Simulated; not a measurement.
Correlation energies from several functionals, in hartree. Species: Au [Xe] 4f14 5d10 6s1; Fr [Rn] 7s1; Yb [Xe] 4f14 6s2; Ca [Ar] 4s2. All-electron calculation, non-relativistic Kohn-Sham, r2SCAN, spin-polarised, spherical densities, point nucleus; meta-GGA in the generalised Kohn-Sham scheme. Program: a radial shooting solver on a logarithmic mesh with Libxc functionals. Every spin shell is full or empty, so the densities are truly spherical. Functionals are evaluated on that one density, not self-consistently.

functional       Au       Fr       Yb        Ca
PW92        -8.2060  -9.0772  -7.1103   -1.5758
VWN5        -8.2397  -9.1130  -7.1399   -1.5828
PBE         -4.8364  -5.3699  -4.1299  -0.77471
LYP         -4.2842  -4.7025  -3.7353  -0.83116
P86         -5.4322  -6.0379  -4.6553  -0.88953
PW91        -5.1861  -5.7571  -4.4375  -0.84742
AM05        -7.7312  -8.5635  -6.6773   -1.4323
TPSS        -4.8331  -5.3660  -4.1304  -0.78014
revTPSS     -4.8744  -5.4116  -4.1703  -0.79990
B95         -5.9819  -6.6735  -5.1158  -0.91184

Timing: 4 timed runs behind this took 0.22 to 0.49 s of wall time each, on one thread (processor not recorded).
